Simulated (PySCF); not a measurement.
Geometries of 2 isomers of C2HIN2S, from PBE0-D3(BJ)/def2-SVP geometry optimisation, gas phase, def2 core potentials past Kr in PySCF. One conformer each, no zero-point energy, no frequencies.

Task: Which is lower in electronic energy at this level?
A.
```xyz
7
angstrom
I      2.891   -0.891    0.213
C      0.937   -0.187    0.033
N     -0.102   -1.035    0.261
C     -1.207   -0.372    0.088
S     -0.928    1.268   -0.345
N      0.717    1.056   -0.296
H     -2.204   -0.804    0.206
```
B.
```xyz
7
angstrom
I      2.211   -1.190   -0.218
C      0.258   -0.585    0.144
C     -0.147    0.698    0.428
S     -1.825    0.672    0.643
N     -1.901   -1.016    0.349
N     -0.754   -1.495    0.112
H      0.470    1.591    0.508
```

Result: A. That is `Ic1ncsn1`, 20.0 kcal/mol below the other.

| SMILES | atoms numbered as above | E (Eh) | relative (kcal/mol) | relative (kJ/mol) | dipole (D) |
| --- | --- | --- | --- | --- | --- |
| Ic1ncsn1 | [I:1][c:2]1[n:3][cH:4][s:5][n:6]1 | -881.59138 | 0.0 | 0.0 | 2.38 |
| Ic1csnn1 | [I:1][c:2]1[cH:3][s:4][n:5][n:6]1 | -881.55949 | 20.0 | 83.7 | 3.34 |

As drawn, the higher has an N–N linkage, which the lower lacks.

Run times: of two timed runs behind this (PBE0-D3(BJ)/def2-SVP geometry optimisation; inputs of 7 atoms), the shorter took 22 s of wall time and the longer 35 s, on one thread of Arm Neoverse V2 or Intel Xeon 6975P-C. The hosts were shared with other jobs.
